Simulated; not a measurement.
`CC(Cl)[SiH2]O` → `CCCl` + `O[SiH]`  (silylene formation by 1,1-elimination)

Program: an electronic-structure code. Geometries: PBE0-D4/def2-TZVP. ΔE: electronic, gas phase. CBS: MP2 limit from def2 TZ/QZ plus the TZ coupled-cluster correction, frozen cores. This one scheme is used for every species. DFT in def2-TZVPP. HSE06 is defined as in plane-wave codes. One conformer a species, not always the lowest.

`CC(Cl)[SiH2]O`:

```xyz
12

C     0.446    0.329   -1.594
C    -0.488    0.200   -0.412
Cl   -1.574   -1.232   -0.620
Si    0.373   -0.071    1.245
O    -0.718   -0.316    2.447
H    -0.107    0.427   -2.530
H     1.104   -0.539   -1.675
H     1.069    1.220   -1.471
H    -1.163    1.057   -0.356
H     1.136    1.145    1.622
H     1.295   -1.224    1.061
H    -1.374   -0.997    2.282
```

`CCCl`:

```xyz
8

C    -0.228    0.352    0.678
C     0.051   -0.307   -0.648
Cl    1.786   -0.702   -0.829
H    -1.295    0.580    0.757
H     0.331    1.284    0.778
H     0.046   -0.303    1.506
H    -0.203    0.342   -1.486
H    -0.488   -1.246   -0.757
```

`O[SiH]`:

```xyz
4

O     0.438   -0.244   -0.594
Si   -0.756    0.256    0.441
H     0.131   -0.445   -1.482
H     0.188    0.433    1.634
```

CCSD(T)/CBS gives +182.9 kJ/mol.

**Question.** Another level gave +195.4 kJ/mol. Which?
A. BLYP/def2-TZVPP
B. HSE06-D4/def2-TZVPP
C. r2SCANh/def2-TZVPP
D. ωB97M-V/def2-TZVPP

**Answer.** C. r2SCANh 195.4, BLYP 137.2, ωB97M-V 176.3, HSE06-D4 189.1 kJ/mol.

Largest T1 diagnostic among the species: 0.016.

In def2-TZVPP, CCSD(T) changes the Hartree–Fock value by +11.8 kJ/mol (the triples alone add +3.2 kJ/mol) and MP2 changes it by +29.5 kJ/mol. From r2SCAN to r2SCAN0 (25 % exact exchange), in def2-TZVPP and without D4, ΔE moves by +4.2 kJ/mol. Leaving LDA and LC-ωPBE aside and taking each functional with its dispersion term where it has one, the values, not all of them listed here, spread over 40.0 kJ/mol, from BLYP-D4 to r2SCAN0-D4. LDA lies +39.0 kJ/mol from PBE without D4.

CCSD(T)/CBS has its own doubt, a few kJ/mol and more with outer-core shells, so smaller differences from it don't rank the levels.

Wall-clock times of runs on species here (4 to 12 atoms): BLYP-D4/def2-TZVPP single point (3 runs), 0.3 to 2.3 s each; PBE0-D4/def2-TZVPP single point (3 runs), 0.3 to 3.3 s each; r2SCAN0-D4/def2-TZVPP single point (3 runs), 0.7 to 5.5 s each; wB97M-V/def2-TZVPP single point (3 runs), 1.2 to 12 s each; PBE0-D4/def2-TZVP relaxation (3 runs), 2.1 to 33 s each; PBE0-D4/def2-TZVP vibrational analysis (3 runs), 6 s to 3.5 min each. They ran on 2 to 4 threads of Arm Neoverse V1 or Arm Neoverse V2. The hosts were shared, and the program was a development build.
